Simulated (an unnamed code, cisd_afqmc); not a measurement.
System: CBrF3, charge 0, singlet. CBrF3 (SMILES FC(F)(Br)F).
B3LYP-D3(BJ)/def2-TZVP minimum from the unnamed code:
```
C
F 1 1.3292
F 1 1.3292 2 108.76
F 1 1.3292 2 108.76 3 118.30
Br 1 1.9489 2 110.17 3 -120.85
```

Atomisation energy term by term, kcal/mol (programs: unnamed code, cisd_afqmc). UHF or UKS for unpaired electrons; spin-orbit terms are left out. Correlated methods leave the cores frozen (noble-gas shells, and filled d and f shells in the p block). No relativity. The Monte Carlo rows (phaseless AFQMC, CISD trial, step 0.005/hartree) carry one-sigma bars that omit the constraint's bias. Outlying blocks are dropped, and bars are widened where a walk drifts. Over all cases where full CI ran beside it in this data, AFQMC minus full CI had a median of +0.1 mEh and passed +0.4 mEh in a tenth of the cases. CBS(X,Y): correlation extrapolated as X^-3, Hartree-Fock from the larger set (Q,5: extrapolated as (X+1)exp(-9√X)). A bracket is a step between two methods taken in the basis named. Spin-orbit terms, left out, reach several kcal/mol for Br and I, and more for heavier atoms.

```tsv
term	basis	kcal/mol
Hartree-Fock	CBS(cc-pVQZ,cc-pV5Z)	262.40
CCSD correlation	CBS(cc-pVQZ,cc-pV5Z)	142.22
(T)	CBS(cc-pVQZ,cc-pV5Z)	14.48
CCSDT(Q) - CCSD(T)	cc-pVDZ	0.74
sum: De		419.8
```

The step beyond CCSD(T) by other levels: AFQMC/CISD in cc-pVTZ 0.40 ± 0.27 kcal/mol.
